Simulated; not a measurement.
Frontier orbitals of C8H18O3S (`CCCCOS(=O)OCCCC`).

Total charge 0; spin multiplicity 1. The geometry is a stationary point of PBE0-D4/def2-TZVP. It is one conformer, not always the lowest. Basis def2-TZVPP.

| functional | HOMO (eV) | LUMO (eV) | gap (eV) |
| --- | --- | --- | --- |
| PBE | -6.26 | -0.43 | 5.83 |
| revPBE | -6.17 | -0.32 | 5.85 |
| B97M-V | -6.66 | -0.20 | 6.46 |
| PBE0 | -7.67 | 0.59 | 8.26 |
| r2SCANh | -7.06 | 0.20 | 7.26 |
| r2SCAN0 | -7.86 | 0.76 | 8.62 |
| CAM-B3LYP | -9.10 | 1.65 | 10.75 |
| ωB97M-V | -10.00 | 2.36 | 12.36 |
| HF | -11.15 | 3.52 | 14.67 |

Against PBE, PBE0 changes HOMO and LUMO by −1.41 and +1.03 eV, ωB97M-V by −3.75 and +2.79 eV. A gap of 5.82 eV thus becomes 12.36 eV for the same molecule, so an orbital gap means little without its functional. A positive LUMO is unbound and depends on the basis.

Wall-clock times of runs on this molecule (30 atoms): PBE0-D4/def2-TZVPP single point, 2.5 s; PBE0-D4/def2-TZVP relaxation, 64 s. They ran on one NVIDIA H100 GPU, with 11 threads of AMD EPYC 7R13. The hosts were shared, so the times are rough. The program was a development build.
